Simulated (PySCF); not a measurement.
# Magnetic susceptibility: `C1CC(n2nnc(C)c2Br)CCC1`, C$_{9}$H$_{14}$BrN$_{3}$

Geometry:
```tsv
atom	x (Å)	y (Å)	z (Å)
C1	4.668	0.054	0.306
C2	3.230	0.109	-0.050
N3	2.764	0.441	-1.266
N4	1.481	0.400	-1.271
N5	1.049	0.043	-0.072
C6	-0.359	-0.087	0.219
C7	-0.978	-1.155	-0.684
C8	-2.468	-1.287	-0.388
C9	-3.173	0.051	-0.588
C10	-2.548	1.120	0.301
C11	-1.057	1.256	0.007
C12	2.119	-0.153	0.736
Br13	1.985	-0.670	2.529
H14	4.887	0.748	1.117
H15	4.943	-0.948	0.632
H16	5.258	0.323	-0.565
H17	-0.453	-0.391	1.268
H18	-0.823	-0.860	-1.723
H19	-0.475	-2.112	-0.524
H20	-2.605	-1.619	0.644
H21	-2.904	-2.042	-1.044
H22	-3.086	0.353	-1.634
H23	-4.234	-0.051	-0.355
H24	-2.687	0.847	1.350
H25	-3.040	2.079	0.137
H26	-0.612	2.013	0.658
H27	-0.904	1.566	-1.028
```

Theory: PySCF, GIAO B3LYP/pcSseg-1 magnetisability, rotational g tensor and spin-rotation constants, non-relativistic, gas phase. Geometry: GFN2-xTB.

The calculation is non-relativistic, which matters for the atoms heavier than Zn.

(1) How diamagnetic is it, and how anisotropic?

(2) Split it along the inertial axes a, b, c into diamagnetic and paramagnetic parts about the centre of mass, with the quadrupole moment.

(3) And the rotational g tensor?

## Answers

(1) Isotropic -2296 × 10⁻³⁰ J/T², or -138.3 × 10⁻⁶ cm³/mol; principal values -2778, -2089, -2021 × 10⁻³⁰ J/T², anisotropy 726 × 10⁻³⁰ J/T² (root of half the summed squared differences of the principal values). The susceptibility is in cgs units.

(2) 
| axis | χ (10⁻⁶ cm³/mol) | diamagnetic (10⁻⁶ cm³/mol) | paramagnetic (10⁻⁶ cm³/mol) | summed x² of all electrons (Å²) | quadrupole Θ (D Å) |
| --- | --- | --- | --- | --- | --- |
| a | -125.5 | -1332.0 | 1206.5 | 703.0 | +13.57 |
| b | -122.0 | -3335.6 | 3213.7 | 230.7 | -14.78 |
| c | -167.3 | -3961.4 | 3794.1 | 83.2 | +1.20 |

Anisotropies 2χaa − χbb − χcc = +38.2 and 2χbb − χaa − χcc = +49.0 × 10⁻⁶ cm³/mol. Θ is traceless in Buckingham's convention.

(3) 
```
axis  rotational constant (GHz)        g  nuclear part  electronic part
   a                     0.9727  -0.0208        0.5305          -0.5513
   b                     0.3776  -0.0057        0.5643          -0.5700
   c                     0.3056  +0.0005        0.5452          -0.5447
```
Asymmetric top; isotopes 79Br, 12C, 1H, 14N; no vibrational averaging.

The PySCF run behind this (27 atoms in its input) took 8.3 min (wall time) on one thread of Intel Xeon at 2.5 GHz, with a peak memory of 1.8 GiB. The host was shared with other jobs.
